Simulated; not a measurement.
C3H14N4O4V, that is [V(NH3)4(mal)]+ with one electron more. The state is a quartet with charge 0. Geometry PBE-D4/def2-SVP, that of the charge +1 triplet.

```tsv
atom	x (Å)	y (Å)	z (Å)
V1	0.406	-0.296	0.013
N2	-1.088	-0.309	-1.601
H3	-0.991	-0.950	-2.402
H4	-1.164	0.642	-2.006
H5	-2.025	-0.500	-1.197
N6	1.811	-0.185	1.672
H7	1.245	-0.342	2.522
H8	2.098	0.806	1.720
H9	2.666	-0.750	1.774
O10	-0.955	-0.275	1.320
C11	-2.035	0.498	1.067
O12	-3.127	0.036	0.797
C13	-1.700	1.994	1.023
C14	-0.734	2.232	-0.145
O15	-1.024	2.844	-1.156
O16	0.445	1.590	0.009
H17	-1.207	2.289	1.972
H18	-2.623	2.577	0.865
N19	2.026	-0.243	-1.501
H20	1.858	-0.660	-2.429
H21	2.968	-0.557	-1.225
H22	2.101	0.776	-1.662
N23	0.322	-2.513	0.092
H24	-0.494	-2.652	0.710
H25	1.105	-3.013	0.539
H26	0.115	-3.040	-0.770
```

Single mean-field runs in def2-TZVP are fitted with def2-universal-jkfit.

**Question.** Estimate the α-spin orbital energies around the gap (eV) with PBE-D4/def2-TZVP, B97M-V/def2-TZVP, PBE0-D4/def2-TZVP, r2SCAN0-D4/def2-TZVP, ωB97X-V/def2-TZVP.

**Answer.** 
```
orbital  PBE-D4/def2-TZVP  B97M-V/def2-TZVP  PBE0-D4/def2-TZVP  r2SCAN0-D4/def2-TZVP  ωB97X-V/def2-TZVP
 HOMO−5             -5.24             -5.53              -6.67                 -6.90              -9.16
 HOMO−4             -5.14             -5.52              -6.62                 -6.85              -9.08
 HOMO−3             -4.87             -5.21              -6.32                 -6.53              -8.77
 HOMO−2             -2.09             -2.26              -3.52                 -3.81              -5.84
 HOMO−1             -1.96             -2.16              -3.43                 -3.72              -5.76
   HOMO             -1.59             -1.77              -3.01                 -3.30              -5.34
   LUMO             -1.37             -1.30              -0.59                 -0.21               1.15
 LUMO+1             -0.50             -0.21               0.52                  0.88               2.42
 LUMO+2             -0.25             -0.03               0.68                  1.14               2.61
 LUMO+3             -0.17              0.11               0.88                  1.21               3.01
 LUMO+4              0.41              0.73               1.47                  1.92               3.50
 LUMO+5              0.42              1.01               1.89                  2.15               3.97
 β HOMO             -4.81             -5.15              -6.27                 -6.49              -8.72
 β LUMO             -1.32             -1.21              -0.57                 -0.13               1.14
```

Wall times with 26 atoms in the input: PBE0-D4/def2-TZVP single point, 7.5 s; r2SCAN0-D4/def2-TZVP single point, 7.5 s; PBE-D4/def2-TZVP single point, 8.5 s; wB97X-V/def2-TZVP single point, 8.5 s; B97M-V/def2-TZVP single point, 12 s. They ran on one NVIDIA H100 GPU, with 2 threads of AMD EPYC 7R13. Launch command: `dft run in.yaml --threads 2 --pin off --events-out ev --progress --plain --max-ram 32768MiB --backend cuda --devices 0, --max-vram 18GiB`. This isn't a like-for-like benchmark. The hosts and some GPUs were shared with other jobs. The program was a development build.
